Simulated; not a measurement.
Molecule: C$_{4}$H$_{5}$, net charge 0, doublet state. 
Geometry from a B3LYP-D3(BJ)/def2-TZVP optimisation:
SMILES: [CH2]C1=CC1
```xyz
9

C      1.5995     0.1515    -0.1537
C      0.2550     0.0828     0.0121
C     -0.9022     0.5682     0.4947
C     -0.9983    -0.6972    -0.2803
H      2.1338    -0.6062    -0.7095
H      2.1689     0.9695     0.2686
H     -1.4378     1.3190     1.0464
H     -1.1757    -1.6355     0.2450
H     -1.4136    -0.6788    -1.2877
```
Charge 0, spin multiplicity 2.

Total electronic energies in hartree. Cores are frozen in the correlated levels unless marked. UHF or UKS for open shells. Spin-orbit coupling is left out. No relativistic terms. CBS(X,Y): correlation extrapolated as X^-3; Hartree-Fock from the larger set. [CCSD(T)-MP2]/basis is that difference in the basis named.

The UHF reference is spin-contaminated (<S^2> 0.19 over the pure value in the largest basis). 

```json
[
 {"level": "BLYP-D3(BJ)/def2-TZVPD", "program": "unnamed code + dftd3", "energy (Eh)": "-155.29553"},
 {"level": "revPBE-D4/def2-TZVPD", "program": "unnamed code + dftd4", "energy (Eh)": "-155.33637"},
 {"level": "B3LYP/def2-TZVPD", "program": "unnamed code", "energy (Eh)": "-155.36230"},
 {"level": "B2GP-PLYP-D4/def2-TZVPD", "program": "unnamed code + dftd4", "energy (Eh)": "-155.16969"},
 {"level": "RI-MP2/aug-cc-pVTZ", "program": "unnamed code", "energy (Eh)": "-154.93449"},
 {"level": "RI-MP2/aug-cc-pVQZ", "program": "unnamed code", "energy (Eh)": "-154.97758"},
 {"level": "SCS-MP2/aug-cc-pVDZ", "program": "unnamed code", "energy (Eh)": "-154.78467"},
 {"level": "CCSD(T)/cc-pVDZ", "program": "unnamed code", "energy (Eh)": "-154.84150"},
 {"level": "RI-MP2/CBS(aug-cc-pVTZ,aug-cc-pVQZ)+[CCSD(T)-MP2]/aug-cc-pVTZ", "program": "unnamed code", "energy (Eh)": "-155.0748"}
]
```

Totals of different functionals don't rank their quality; only differences between species are comparable.
